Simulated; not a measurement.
One composition, many first guesses: SnH3. Multiplicity 2 throughout.

The numbers are results of PBE/def2-TZVP with def2 ECPs, unrestricted, not measurements.

```csv
,start,first stationary point,final structure,point group,ΔE (kcal/mol)
A,T-shaped,first-order saddle (D3h; trigonal planar; against the end: sorted bond angles differing by up to 11°),"same bonds, pyramidal, angles summing to 328°",C3v,0.0
B,trigonal planar,first-order saddle (D3h; trigonal planar; against the end: sorted bond angles differing by up to 11°),"same bonds, pyramidal, angles summing to 328°",C3v,0.0
C,"pyramidal, angles summing to 284°",minimum,"same bonds, pyramidal, angles summing to 328°",C3v,0.0
```

A symmetric start tends to keep its symmetry and may stop on a saddle point; such points were followed down their imaginary modes. ΔE is the electronic energy of the final structure above the lowest one found. Bonds are judged by distance (1.2 times the sum of covalent radii, 1.32 for bridging hydrogen, 1.5 where pieces are held stiffly; atoms across a flat four-ring of two O, N, S or halogen bridges, and doubly bridged s-block atoms, are not joined). A few starts can't show that the lowest structure is among them.
Spin–orbit coupling is left out, which matters for heavy atoms.
